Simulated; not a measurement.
# A relaxation, step by step

C2H6BClO, closed shell, PBE0-D4/def2-TZVP. Settings:

```yaml
hamiltonian: {xc: pbe0, dispersion: d4}
relax: {f_tol: 0.005, max_steps: 200}
```

Start, a step off a saddle point along its unstable mode:

```csv
atom,x (Å),y (Å),z (Å)
B1,-0.3979,0.3673,-0.8349
O2,0.7754,0.3139,-0.0084
C3,1.3160,-0.9006,0.4327
C4,-1.4831,0.8237,0.0705
H5,-0.3268,1.1171,0.5182
Cl6,-0.2064,0.2580,-2.5806
H7,2.1841,-0.6772,1.0552
H8,1.6122,-1.4861,-0.4361
H9,0.5805,-1.4551,1.0311
H10,-2.4055,1.3315,-0.2607
H11,-1.6484,0.3076,1.0129
```

| step | energy less the last (meV) | largest force component (eV/Å) |
| --- | --- | --- |
| 1 | 2801.2 | 2.784 |
| 2 | 2117.0 | 3.323 |
| 3 | 1394.8 | 1.656 |
| 4 | 943.2 | 0.922 |
| 5 | 681.6 | 0.766 |
| 6 | 492.3 | 0.466 |
| 7 | 327.2 | 0.533 |
| 8 | 196.2 | 1.044 |
| 9 | 101.0 | 0.404 |
| 10 | 83.6 | 0.781 |
| 11 | 41.8 | 0.522 |
| 12 | 15.4 | 0.350 |
| 13 (rejected trial) | 19.5 | 0.502 |
| 14 | 7.7 | 0.169 |
| 15 | 3.6 | 0.102 |
| 16 | 3.0 | 0.160 |
| 17 | 1.7 | 0.117 |
| 18 | 0.4 | 0.004 |
| 19 | 0.2 | 0.059 |
| 20 | 0.1 | 0.025 |
| 21 | 0.0 | 0.003 |
| 22 | 0.0 | 0.002 |

Step 11, positions (Å) and forces (eV/Å):

```
atom       x       y       z      Fx      Fy      Fz
  B1  -0.399   0.210  -0.338  -0.151  -0.331  -0.043
  O2   0.574  -0.132   0.521   0.205   0.003  -0.143
  C3   1.622  -1.063   0.281  -0.132  -0.256  -0.175
  C4  -1.525   1.206   0.100  -0.197  -0.027  -0.014
  H5  -1.155   1.954   0.810  -0.036  -0.114  -0.085
 Cl6  -0.482  -0.598  -1.946   0.021   0.204   0.223
  H7   2.474  -0.754   0.896  -0.142  -0.097  -0.091
  H8   1.920  -1.085  -0.785  -0.186   0.025   0.496
  H9   1.292  -2.078   0.586   0.197   0.522  -0.164
 H10  -2.007   1.712  -0.748   0.133  -0.130   0.204
 H11  -2.315   0.629   0.623   0.289   0.201  -0.208
```

Step 18, positions (Å) and forces (eV/Å):

```csv
atom,x,y,z,Fx,Fy,Fz
B1,-0.454,0.119,-0.255,-0.002,0.002,0.003
O2,0.655,-0.029,0.484,0.004,-0.001,-0.001
C3,1.659,-0.997,0.234,-0.003,0.003,-0.004
C4,-1.517,1.200,0.106,-0.004,-0.001,-0.001
H5,-1.196,1.825,0.941,0.001,-0.002,0.001
Cl6,-0.724,-0.943,-1.665,0.000,-0.003,0.002
H7,2.449,-0.837,0.966,0.002,-0.001,0.002
H8,2.066,-0.887,-0.773,0.000,0.001,0.001
H9,1.259,-2.007,0.343,-0.001,0.000,-0.001
H10,-1.735,1.838,-0.755,0.003,-0.003,0.002
H11,-2.463,0.719,0.375,0.000,0.004,-0.003
```

Step 19, positions (Å) and forces (eV/Å):

```
atom       x       y       z      Fx      Fy      Fz
  B1  -0.460   0.111  -0.247  -0.002   0.002   0.007
  O2   0.661  -0.022   0.478   0.014  -0.016   0.001
  C3   1.664  -0.991   0.228  -0.009   0.004  -0.013
  C4  -1.517   1.199   0.108  -0.054   0.021  -0.021
  H5  -1.205   1.811   0.956  -0.010  -0.017  -0.021
 Cl6  -0.748  -0.977  -1.633  -0.001   0.000   0.002
  H7   2.448  -0.843   0.970  -0.010   0.000  -0.004
  H8   2.082  -0.870  -0.774  -0.004  -0.001   0.012
  H9   1.259  -2.002   0.320   0.006   0.015   0.001
 H10  -1.703   1.852  -0.753   0.010  -0.037   0.050
 H11  -2.480   0.731   0.346   0.059   0.030  -0.014
```

Last step (22):

B1  (-0.463, 0.106, -0.241)
O2  (0.662, -0.021, 0.478)
C3  (1.665, -0.988, 0.225)
C4  (-1.517, 1.199, 0.108)
H5  (-1.211, 1.803, 0.962)
Cl6  (-0.760, -0.993, -1.617)
H7  (2.446, -0.843, 0.971)
H8  (2.086, -0.860, -0.774)
H9  (1.262, -1.999, 0.310)
H10  (-1.685, 1.858, -0.750)
H11  (-2.485, 0.740, 0.329)
(Å)

The run took about 3.2 min on 4 CPU threads of an Intel Xeon (shared host).
